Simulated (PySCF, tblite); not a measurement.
Isomers of C4H6F3O2P, one GFN2-xTB conformer each. Single-point energies are computed at PBE0/pcSseg-1 (PySCF, gas phase, no added dispersion term), electronic only.

Problem. Rank them by PBE0/pcSseg-1 energy, lowest first (kcal/mol).
A. `[CH2:1]=[CH:2][P@:3](=[O:4])([OH:5])[CH2:6][C:7]([F:8])([F:9])[F:10]` with C1–C2–P3–O4 -11°, C2–P3–O5–H 133°, C2–P3–C6–C7 77°
B. `[CH2:1]=[C:2]([CH3:3])[P@@:4](=[O:5])([OH:6])[C:7]([F:8])([F:9])[F:10]` with C1–C2–P4–O5 -146°, C2–P4–O6–H -138°
C. `[CH2:1]=[CH:2][CH2:3][P@@:4](=[O:5])([OH:6])[C:7]([F:8])([F:9])[F:10]` with C1–C2–C3–P4 112°, C2–C3–P4–O5 63°, C3–P4–O6–H -148°

Solution. A (0.0), B (8.9), C (10.3).

Neighbours under 2.5 kcal/mol apart (C=C(C)[P@@](=O)(O)C(F)(F)F and C=CC[P@@](=O)(O)C(F)(F)F) can change places with a better method, another conformer or zero-point energy. GFN2-xTB itself gives, in the same order: 0.0, 2.1, 4.6. Both levels put the same isomer lowest; measured from each level's own lowest isomer, the values differ by up to 6.8 kcal/mol (C=C(C)[P@@](=O)(O)C(F)(F)F: 2.1 against 8.9).

Problem. Which frontier levels, dipoles and rotational constants go with these structures?

Solution. 
| SMILES | HOMO (eV, PBE0/pcSseg-1) | LUMO (eV) | dipole (D) | A, B, C (MHz) |
| --- | --- | --- | --- | --- |
| C=C[P@](=O)(O)CC(F)(F)F | -8.38 | -1.02 | 1.48 | 1979, 786.3, 706.2 |
| C=C(C)[P@@](=O)(O)C(F)(F)F | -8.48 | -1.14 | 3.17 | 1512, 987.0, 922.4 |
| C=CC[P@@](=O)(O)C(F)(F)F | -7.93 | -0.42 | 2.71 | 1394, 1132, 846.6 |

Problem. What happens when harmonic zero-point energies from GFN2-xTB frequencies are added?

Solution. 
```
                    SMILES  ZPE (kcal/mol)  electronic (kcal/mol)  with ZPE (kcal/mol)
   C=C[P@](=O)(O)CC(F)(F)F            63.0                    0.0                  0.0
C=C(C)[P@@](=O)(O)C(F)(F)F            63.0                    8.9                  9.0
  C=CC[P@@](=O)(O)C(F)(F)F            63.0                   10.3                 10.3
```

The zero-point energies span 0.0 kcal/mol. The order is unchanged.

Problem. As an exercise, what shares would exp(−E/RT) give at 2000 K from these electronic energies alone (no entropy, no degeneracies)?

Solution. RT = 3.974 kcal/mol: C=C[P@](=O)(O)CC(F)(F)F 84.8 %, C=C(C)[P@@](=O)(O)C(F)(F)F 8.9 %, C=CC[P@@](=O)(O)C(F)(F)F 6.3 %.

Wall-clock times with 16 atoms in the input, where recorded: PBE0/pcSseg-1 NMR shielding in PySCF (3 runs), 43 to 93 s each. They ran on one thread of Arm Neoverse V1 or Arm Neoverse V2 (where recorded). Each time covers all that its run computed. Some hosts were shared, so the times are rough.
